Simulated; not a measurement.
Results of a calculation; reference values are marked as such.
The einsteinium ion Es3+, 96 electrons, occupied as [Rn] 5f10.

Code: a radial shooting solver on a logarithmic mesh with Libxc functionals. Model: non-relativistic Kohn-Sham, Tao-Mo meta-GGA, spin-unpolarised, spherical densities, point nucleus; meta-GGA in the generalised Kohn-Sham scheme; relativity is left out, which matters for an element this heavy.

Energy parts (Ry):
total: -61090.7460
kinetic: 61079.6199
electron-nucleus: -144774.6414
Hartree: 23580.1963
exchange-correlation: -975.9209

Orbitals (lengths in bohr, moments of r in powers of bohr; r(90%) holds 90 % of the orbital's charge):
| orbital | occ. | eigenvalue (Ry) | r(90%) | <r^2> | <r^4> |
|---|---|---|---|---|---|
| 1s | 2 | -8603.970 | 0.0271 | 0.0003111 | 2.436e-07 |
| 2s | 2 | -1515.975 | 0.0975 | 0.004752 | 0.00003767 |
| 2p | 6 | -1469.899 | 0.0865 | 0.003484 | 0.00002327 |
| 3s | 2 | -392.6241 | 0.229 | 0.02831 | 0.001184 |
| 3p | 6 | -369.8473 | 0.222 | 0.02574 | 0.001020 |
| 3d | 10 | -327.6076 | 0.198 | 0.01933 | 0.0006403 |
| 4s | 2 | -104.2159 | 0.471 | 0.1238 | 0.02160 |
| 4p | 6 | -93.42797 | 0.474 | 0.1233 | 0.02189 |
| 4d | 10 | -73.33625 | 0.476 | 0.1201 | 0.02186 |
| 4f | 14 | -45.28697 | 0.467 | 0.1081 | 0.02005 |
| 5s | 2 | -24.30411 | 0.944 | 0.5035 | 0.3530 |
| 5p | 6 | -19.93098 | 0.986 | 0.5423 | 0.4169 |
| 5d | 10 | -12.19269 | 1.10 | 0.6528 | 0.6364 |
| 6s | 2 | -4.80949 | 2.13 | 2.525 | 9.094 |
| 6p | 6 | -3.57925 | 2.39 | 3.120 | 14.23 |
| 5f | 10 | -3.07267 | 1.58 | 1.227 | 2.860 |
| 6d | 0 | -1.78788 | 3.30 | 5.670 | 50.46 |
| 7s | 0 | -1.44604 | 4.83 | 13.01 | 237.1 |

The highest occupied level is 5f at -41.806 eV. Summed over all electrons, <r^2> = 50.96 bohr^2, which gives a Langevin (diamagnetic) susceptibility term of -40.4 x 10^-6 cm^3/mol. The electron density at the nucleus is 7.022e+05 e/bohr^3. The density falls to 0.001 e/bohr^3 at r = 3.39 bohr.

Run time: the calculation behind this needed 0.16 s (wall time) on one thread (processor not recorded).
